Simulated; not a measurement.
Results of a calculation; reference values are marked as such.
These are the eigenvalues of the occupied orbitals of an atom or ion with whole-number occupations (eV). Code: a radial shooting solver on a logarithmic mesh with Libxc functionals. Model: Dirac Kohn-Sham, exchange-only B88, spin-unpolarised, spherical densities, finite nucleus; Fermi nuclear charge, rms radius of each element as measured or else 0.836 A^(1/3) + 0.57 fm.

1s1/2: -182208.9
2s1/2: -36686.83
2p1/2: -35730.83
2p3/2: -25944.38
3s1/2: -9773.200
3p1/2: -9303.511
3p3/2: -6948.043
3d3/2: -6206.283
3d5/2: -5794.343
4s1/2: -2757.436
4p1/2: -2528.279
4p3/2: -1862.499
4d3/2: -1503.972
4d5/2: -1394.315
4f5/2: -923.1592
4f7/2: -891.1559
5s1/2: -698.8202
5p1/2: -597.4560
5p3/2: -409.8954
5d3/2: -261.8205
5d5/2: -234.9852
6s1/2: -121.6855
6p1/2: -86.4827
5f5/2: -62.4218
5f7/2: -57.0653
6p3/2: -50.0210
6d3/2: -11.8773
6d5/2: -9.3797
7d3/2: -0.4705
7d5/2: -0.4493

Which element is it, and in what charge state? The configuration may be excited. Open shells, if any, are shared by 2j + 1.

Answer. Z = 110, darmstadtium, charge 0: Ds in [Rn] 5f14 6d9 7d1. The list shows which subshells hold electrons but not how many an open one holds; the 1s level, -6696.1 hartree, gives Z - s = 115.7 by -(Z - s)^2/2, which with screening and relativity narrows Z to a few neighbours, and the depths of the outer levels then fix element, charge and occupations together.

Timing: the run behind this took 0.53 s (wall time) on one thread (processor not recorded).
